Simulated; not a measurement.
# A geometry optimisation of CHFSiSn with B3LYP-D3(BJ)/def2-SVP

The starting geometry of this gas-phase singlet was optimised with GFN2-xTB.

```xyz
5

C     0.5667   -0.4662   -0.4794
F    -1.4618    2.0247   -0.3189
Si   -0.7048   -0.5299   -1.6999
Sn    0.2598    1.3505    0.7053
H     1.3645   -1.1827   -0.3296
```

Question: Where would you expect an optimisation with B3LYP-D3(BJ)/def2-SVP to take it?

Answer: A new bond forms, giving a structure with F2 bridging Si3 and Sn4, given below by its coordinates. Distances that change by over a tenth: F2–Sn4 (2.11 → 2.34 Å). Contacts that close: F2–Si3 (3.00 → 1.80 Å).

The energy falls by 0.77 eV over 12 steps:

```
step  E − E(last) (eV)
   1             0.775
   2             0.556
   3             0.493
   5             0.122
   6             0.030
   7             0.028
   8             0.003
  10             0.000
  11             0.000
  12             0.000
```

Final geometry (Å):

```xyz
5

C     0.5365   -0.3133   -0.3862
F    -1.3365    1.4223   -0.6949
Si   -0.8651   -0.1164   -1.5056
Sn    0.4250    1.3368    0.8479
H     1.2645   -1.1331   -0.3838
```

Frequencies at the end are all real (lowest 91 cm⁻¹). Atoms past krypton carry core potentials, without spin–orbit terms. Run with an electronic-structure code, 38 s on 1 thread of Arm Neoverse V1, with other jobs on the host.
